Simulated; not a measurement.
Question: Fr17+, 70 electrons, occupied as [Xe] 4f14 5d2. Calculated with a radial shooting solver on a logarithmic mesh with Libxc functionals: Dirac Kohn-Sham, PBEsol, spin-unpolarised, spherical densities, point nucleus; open shells fill j = l - 1/2 first. Some entries of the table are withheld. Estimate them.

orbital,occ.,eigenvalue (hartree),<r> (bohr)
1s1/2,2,-3731.237,0.01479
2s1/2,2,-692.4847,(1)
2p1/2,2,(2),0.05011
2p3/2,4,(3),0.05967
3s1/2,2,-180.3180,0.1598
3p1/2,2,(4),0.1506
3p3/2,4,(5),0.1678
3d3/2,4,-125.8398,0.1452
3d5/2,6,-120.7762,0.1504
4s1/2,2,-53.03004,(6)
4p1/2,2,-47.91332,0.3486
4p3/2,4,-41.73048,0.3837
4d3/2,4,-33.48471,0.3828
4d5/2,6,-32.32843,0.3936
4f5/2,6,(7),0.3884
4f7/2,8,(8),0.3937
5s1/2,2,-19.89244,0.7205
5p1/2,2,-17.91504,0.7472
5p3/2,4,-16.37145,0.8095
5d3/2,2,-13.33323,0.8779
5d5/2,0,-13.06885,0.8959

Answer: 
(1) 2s1/2 <r> (bohr): 0.06145
(2) 2p1/2 eigenvalue (hartree): -666.9126
(3) 2p3/2 eigenvalue (hartree): -560.0043
(4) 3p1/2 eigenvalue (hartree): -168.7514
(5) 3p3/2 eigenvalue (hartree): -144.4689
(6) 4s1/2 <r> (bohr): 0.3492
(7) 4f5/2 eigenvalue (hartree): -21.53235
(8) 4f7/2 eigenvalue (hartree): -21.24454

Cost: the run behind this needed 0.22 s on one thread (processor not recorded).
